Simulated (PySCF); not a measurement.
Compounds:

A. `O=C(F)c1ccc(C(=O)F)o1`
B. `InChI=1S/C3H7NO2Si/c1-3(4-2)6-7-5/h5H,1-2,7H2`
C. `NCc1ccccc1F`

Spectrum 1. ¹H NMR (500 MHz, computed): δ 7.87 (d, 1H), 6.97 (d, 1H), 5.16 (s, 2H), 4.01 (m, 1H), 4.00 (m, 1H), 0.92 (br s, 1H). ¹³C{¹H} NMR (computed): δ 169.1 (C), 153.9 (CH2), 80.4 (CH2).

Spectrum 2. ¹H NMR (500 MHz, computed): δ 7.53 (m, 1H), 7.49 (m, 1H), 7.48 (m, 1H), 7.30 (m, 1H), 4.22 (s, 2H), 0.81 (br s, 2H). ¹³C{¹H} NMR (computed): δ 170.2 (C), 138.8 (C), 133.0 (CH), 129.3 (CH), 129.0 (CH), 120.9 (CH), 44.9 (CH2).

Spectrum 3. ¹H NMR (500 MHz, computed): δ 7.74 (m, 2H). ¹³C{¹H} NMR (computed): δ 154.4 (C), 151.2 (C), 132.6 (CH).

Fast rotation and ring inversion assumed for equivalent nuclei, one computed conformer, non-relativistic, gas phase. σ from GIAO-PBE0/pcSseg-1; coordinates at the GFN2-xTB level; PySCF 2.14.0 with density-fitted response routines.

Referencing at the same level of theory: ¹H (σ = 31.72 ppm), ¹³C (σ = 186.93 ppm) against TMS. Splittings of carbon signals by F and P are missing where no couplings were computed. Where no couplings were computed, multiplicities follow the n + 1 count of equivalent neighbours, and m marks all less simple cases (inequivalent or close neighbours, rings, F or P nearby). Shifts are as computed. Against solution values, carbons near 30 ppm lie about +3 ppm off and those near 130 ppm about +5 ppm. Of 1211 compounds with measured shifts, 218 miss one by over three times the rms of a fit or turn the order of signals round; such compounds aren't used in these exercises. OH and NH positions are gas-phase values without hydrogen bonding to other molecules.

Question: Match each spectrum to its structure.

Answer: 1–B, 2–C, 3–A.

- Spectrum 1 (B): 3 ¹³C signals; δC 169.1 is an alkene carbon bearing oxygen; δC 80.4 is a β carbon of an enol-ether or enamine type C=C.
- Spectrum 2 (C): 7 ¹³C signals; δC 170.2 is an aromatic carbon bearing fluorine; δC 133.0 is an aromatic CH.
- Spectrum 3 (A): 3 ¹³C signals; δC 132.6 is an aromatic CH; δH 7.74 is the hydrogen on an aromatic CH.

Timing: 3 timed runs behind this (PBE0/pcSseg-1 NMR shielding; inputs of 13 to 17 atoms) took 21 to 34 s of wall time each, on one thread of Arm Neoverse V1 or Arm Neoverse V2 (where recorded). Some hosts were shared with other jobs.
